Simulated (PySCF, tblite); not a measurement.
Isomers of C7H15OP, one GFN2-xTB conformer each. Single-point energies are computed at PBE0/pcSseg-1 (PySCF, gas phase, no added dispersion term), electronic only.

Question: Rank them by PBE0/pcSseg-1 energy, lowest first (kJ/mol).
A. `[CH3:1][C:2](=[O:3])[P:4]([CH3:5])[C:6]([CH3:7])([CH3:8])[CH3:9]` with C1–C2–P4–C5 -47°
B. `[CH3:1][CH2:2][CH2:3][CH2:4][P:5]1(=[O:6])[CH2:7][CH2:8][CH2:9]1` with C1–C2–C3–C4 177°, C2–C3–C4–P5 -62°, C3–C4–P5–O6 -46°, C4–P5–C7–C8 118°, P5–C7–C8–C9 -14°, C7–C8–C9–P5 14°, C4–P5–C9–C8 -122°
C. `[CH3:1][CH2:2][P:3](=[O:4])([CH2:5][CH3:6])[CH:7]1[CH2:8][CH2:9]1` with C1–C2–P3–O4 -178°, C2–P3–C5–C6 -68°, C2–P3–C7–C8 85°
D. `[CH2:1]=[CH:2][P@@:3]([CH3:4])(=[O:5])[C:6]([CH3:7])([CH3:8])[CH3:9]` with C1–C2–P3–C4 -130°
E. `[CH3:1][CH2:2][P@H:3](=[O:4])[CH:5]1[CH2:6][CH2:7][CH2:8][CH2:9]1` with C1–C2–P3–O4 -60°, C2–P3–C5–C6 -81°, P3–C5–C6–C7 -92°, C5–C6–C7–C8 0°, C6–C7–C8–C9 -26°, C7–C8–C9–C5 41°
F. `[CH3:1][CH:2]([CH3:3])[C@@H:4]1[CH2:5][CH2:6][P@@H:7](=[O:8])[CH2:9]1` with C1–C2–C4–C5 178°, C2–C4–C5–C6 -175°, C4–C5–C6–P7 39°, C5–C6–P7–O8 -138°, C6–P7–C9–C4 -14°

Answer: F (0.0), E (12.5), B (41.6), D (45.1), C (47.8), A (66.2).

As drawn, the lowest has a P=O bond, which the highest lacks; the highest has a C=O bond, which the lowest lacks. Neighbours about 10 kJ/mol apart or less (CCCCP1(=O)CCC1 and C=C[P@@](C)(=O)C(C)(C)C; C=C[P@@](C)(=O)C(C)(C)C and CCP(=O)(CC)C1CC1) can change places with a better method, another conformer or zero-point energy. GFN2-xTB itself gives, in the same order: 2.9, 0.0, 71.2, 110.5, 93.3, 222.1. GFN2-xTB puts CC[P@H](=O)C1CCCC1 lowest instead; measured from each level's own lowest isomer, the values differ by up to 155.9 kJ/mol (CC(=O)P(C)C(C)(C)C: 222.1 against 66.2).

Which frontier levels, dipoles and rotational constants go with these structures?

```json
{"SMILES": "CC(C)[C@@H]1CC[P@@H](=O)C1", "HOMO (eV, PBE0/pcSseg-1)": "-7.41", "LUMO (eV)": "0.97", "dipole (D)": "4.44", "A, B, C (MHz)": "2782, 799.1, 673.2"}
{"SMILES": "CC[P@H](=O)C1CCCC1", "HOMO (eV, PBE0/pcSseg-1)": "-7.47", "LUMO (eV)": "1.04", "dipole (D)": "3.83", "A, B, C (MHz)": "2675, 883.1, 772.7"}
{"SMILES": "CCCCP1(=O)CCC1", "HOMO (eV, PBE0/pcSseg-1)": "-7.37", "LUMO (eV)": "0.90", "dipole (D)": "3.77", "A, B, C (MHz)": "2612, 791.4, 750.0"}
{"SMILES": "C=C[P@@](C)(=O)C(C)(C)C", "HOMO (eV, PBE0/pcSseg-1)": "-7.33", "LUMO (eV)": "-0.52", "dipole (D)": "3.63", "A, B, C (MHz)": "1771, 1172, 1055"}
{"SMILES": "CCP(=O)(CC)C1CC1", "HOMO (eV, PBE0/pcSseg-1)": "-7.32", "LUMO (eV)": "1.01", "dipole (D)": "3.84", "A, B, C (MHz)": "1773, 1104, 882.2"}
{"SMILES": "CC(=O)P(C)C(C)(C)C", "HOMO (eV, PBE0/pcSseg-1)": "-6.49", "LUMO (eV)": "-0.79", "dipole (D)": "2.66", "A, B, C (MHz)": "1960, 1105, 889.1"}
```

What happens when harmonic zero-point energies from GFN2-xTB frequencies are added?

```json
{"SMILES": "CC(C)[C@@H]1CC[P@@H](=O)C1", "ZPE (kJ/mol)": "545.7", "electronic (kJ/mol)": "0.0", "with ZPE (kJ/mol)": "0.0"}
{"SMILES": "CC[P@H](=O)C1CCCC1", "ZPE (kJ/mol)": "545.9", "electronic (kJ/mol)": "12.5", "with ZPE (kJ/mol)": "12.7"}
{"SMILES": "CCCCP1(=O)CCC1", "ZPE (kJ/mol)": "545.1", "electronic (kJ/mol)": "41.6", "with ZPE (kJ/mol)": "40.9"}
{"SMILES": "C=C[P@@](C)(=O)C(C)(C)C", "ZPE (kJ/mol)": "533.4", "electronic (kJ/mol)": "45.1", "with ZPE (kJ/mol)": "32.8"}
{"SMILES": "CCP(=O)(CC)C1CC1", "ZPE (kJ/mol)": "539.9", "electronic (kJ/mol)": "47.8", "with ZPE (kJ/mol)": "42.0"}
{"SMILES": "CC(=O)P(C)C(C)(C)C", "ZPE (kJ/mol)": "535.6", "electronic (kJ/mol)": "66.2", "with ZPE (kJ/mol)": "56.1"}
```

The zero-point energies span 12.5 kJ/mol. The lowest isomer stays, but the order above it changes.

Wall time of the runs with 24 atoms in the input, where recorded: PBE0/pcSseg-1 NMR shielding in PySCF (6 runs), 48 s to 2.9 min each. They ran on one thread of Arm Neoverse V1 or Arm Neoverse V2 (where recorded). Some hosts were shared with other jobs.
